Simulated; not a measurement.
A set of 12 reactions (group exchange), with CCSD(T)/CBS values in kJ/mol:

```csv
reaction,ΔE
`F[SiH2]BC[SiH3]` + SiH₄ → `F[SiH2][SiH3]` + `BC[SiH3]`,-10.7
`CC(=O)[SeH]` + `N[SiH2]C(=O)O` → `O=C(O)[SiH2][SeH]` + `CC(N)=O`,-41.9
`[CH3][Ga]([F])[SeH]` + `[SiH3]N[SiH3]` → `[SiH3]N[SiH2][SeH]` + `[CH3][GaH][F]`,39.2
`C[O][Zn][CH3]` + `N=COCF` → `[CH3][Zn][O]C=N` + `COCF`,-54.9
`B[SiH2][SiH2][SiH3]` + `C[SiH2]N` → `B[SiH2][SiH](C)N` + `[SiH3][SiH3]`,11.8
`C[Si@H]1N[C@@H]1[GaH2]` + `CO[CH2][AlH2]` → `CO[CH2][AlH][GaH2]` + `C[SiH]1CN1`,-41.6
`N[SiH2][AlH][TeH]` + `C=CC` → `C=C(C)[TeH]` + `N[SiH2][AlH2]`,157.6
`[AlH2][SeH]` + `[NH2][AlH2]` → `[NH2][AlH][SeH]` + `[AlH3]`,9.1
`FC(S)[SeH]` + `[SiH3][SeH]` → `[SeH][SiH2][SeH]` + `FCS`,-120.0
`C#[C][AlH][CH3]` + GeH₄ → `C#[C][AlH][GeH3]` + CH₄,-33.1
`C=C(Cl)[SiH2]S` + `BCCl` → `S[SiH2]BCCl` + `C=CCl`,3.6
`B/C=C(\F)Cl` + `F[SiH2]C(F)[SiH3]` → `BC([SiH3])[SiH2]F` + `F/C=C(\F)Cl`,-24.5
```

Program: an electronic-structure code. Geometries: PBE0-D4/def2-TZVP. ΔE: electronic, gas phase. CBS: MP2 limit from def2 TZ/QZ plus the TZ coupled-cluster correction, frozen cores. This one scheme is used for every species. Double bonds are as drawn, so ΔE can hold a change between cis and trans. DFT in def2-TZVPP. B3LYP here is the variant with VWN-RPA as its local correlation; programs differ in this. def2 core potentials past Kr. For Ga, Ge, Se, Te outer-core shells are correlated without core-valence functions, which leaves a few kJ/mol of doubt a bond. Scalar relativity is left out up to krypton. One conformer a species, not always the lowest. Close contacts that the SMILES don't draw, and that count in the energies: Ga···O 2.22 Å in `CO[CH2][AlH][GaH2]`; Cl···B 2.14 Å in `S[SiH2]BCCl`.

Problem. Give the mean, mean absolute and largest difference (level minus CCSD(T)/CBS, kJ/mol) for: PBE-D4, r2SCAN-D4, PBE0-D4, B3LYP-D4, ωB97M-V, B2PLYP, PBE, B3LYP, MP2/def2-TZVPP, SCS-MP2/def2-TZVPP, HF/def2-QZVPP, MP2/def2-QZVPP, HF/CBS(def2), CCSD/CBS(def2). (Estimate.)

Solution. Computed: 
```json
{"level": "PBE-D4", "mean": "-2.7", "mean absolute": "5.1", "largest": "-16.6"}
{"level": "r2SCAN-D4", "mean": "-0.8", "mean absolute": "3.1", "largest": "-6.9"}
{"level": "PBE0-D4", "mean": "-3.3", "mean absolute": "4.6", "largest": "-12.5"}
{"level": "B3LYP-D4", "mean": "0.9", "mean absolute": "2.3", "largest": "11.9"}
{"level": "ωB97M-V", "mean": "0.0", "mean absolute": "2.2", "largest": "6.3"}
{"level": "B2PLYP", "mean": "2.3", "mean absolute": "2.7", "largest": "11.2"}
{"level": "PBE", "mean": "-1.6", "mean absolute": "5.3", "largest": "-15.2"}
{"level": "B3LYP", "mean": "2.7", "mean absolute": "3.8", "largest": "16.6"}
{"level": "MP2/def2-TZVPP", "mean": "1.0", "mean absolute": "2.0", "largest": "-4.2"}
{"level": "SCS-MP2/def2-TZVPP", "mean": "2.3", "mean absolute": "3.5", "largest": "7.4"}
{"level": "HF/def2-QZVPP", "mean": "4.5", "mean absolute": "9.8", "largest": "33.2"}
{"level": "MP2/def2-QZVPP", "mean": "0.9", "mean absolute": "2.0", "largest": "6.6"}
{"level": "HF/CBS(def2)", "mean": "4.5", "mean absolute": "9.8", "largest": "33.3"}
{"level": "CCSD/CBS(def2)", "mean": "0.4", "mean absolute": "1.5", "largest": "5.4"}
```

The largest T1 diagnostic in the set is 0.016, for `[CH3][Zn][O]C=N` (customary mark 0.02).

CCSD(T)/CBS is a level of theory with its own doubt, and the functionals carry their triple-zeta basis error, so these figures describe this set and don't rank the functionals.

Wall times of runs on species here (4 to 15 atoms): PBE-D4/def2-TZVPP single point (48 runs), 0.3 to 6.1 s each on 2 to 4 threads, plus one NVIDIA H100 GPU for 2 of the runs; B3LYP-D4/def2-TZVPP single point (48 runs), 0.4 to 14 s each on 2 to 4 threads, plus one NVIDIA H100 GPU for 2 of the runs; B97M-V/def2-TZVPP single point (38 runs), 1 to 18 s each on 2 to 4 threads, plus one NVIDIA H100 GPU for one of the runs; CCSD(T)/def2-QZVPP single point (8 runs), 4.8 to 77 s each on 2 to 4 threads, plus one NVIDIA H100 GPU for 2 of the runs; PBE0-D4/def2-TZVP relaxation (48 runs), 0.85 s to 2.8 min each on 2 to 4 threads, plus one NVIDIA H100 GPU for 4 of the runs; PBE0-D4/def2-TZVP vibrational analysis (38 runs), 1.7 s to 4.3 min each on 2 to 4 threads, plus one NVIDIA H100 GPU for 3 of the runs. They ran on various AMD EPYC, Arm Neoverse and Intel Xeon processors (where recorded). Some hosts and some GPUs were shared with other jobs. The program was a development build.
